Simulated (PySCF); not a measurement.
CH7FOSi3, SMILES O[Si]1(F)[SiH2]C[SiH2]1.

Geometry optimised at ωB97X-D3(BJ)/def2-SVP. The geometry has at least one imaginary mode, so it is a saddle point at that level. This is a generated structure with no PubChem entry under its InChIKey; it may be hypothetical. Other conformers were not sampled.

Level of theory: PySCF with PBE0/def2-TZVP.

Symmetry labels are those of the subgroup Cs that the program uses (full group Cs).

List the valence orbital energies around the gap with their symmetry. (The exact figures need the calculation; the answer reports its results.)


| orbital | symmetry | energy (eV) |
|---|---|---|
| HOMO−7 | A' | -11.27 |
| HOMO−6 | A' | -10.64 |
| HOMO−5 | A" | -10.24 |
| HOMO−4 | A" | -9.72 |
| HOMO−3 | A' | -9.47 |
| HOMO−2 | A' | -8.95 |
| HOMO−1 | A" | -8.61 |
| HOMO | A" | -6.90 |
| LUMO | A' | -1.04 |
| LUMO+1 | A' | -0.41 |
| LUMO+2 | A' | 0.50 |
| LUMO+3 | A' | 1.06 |
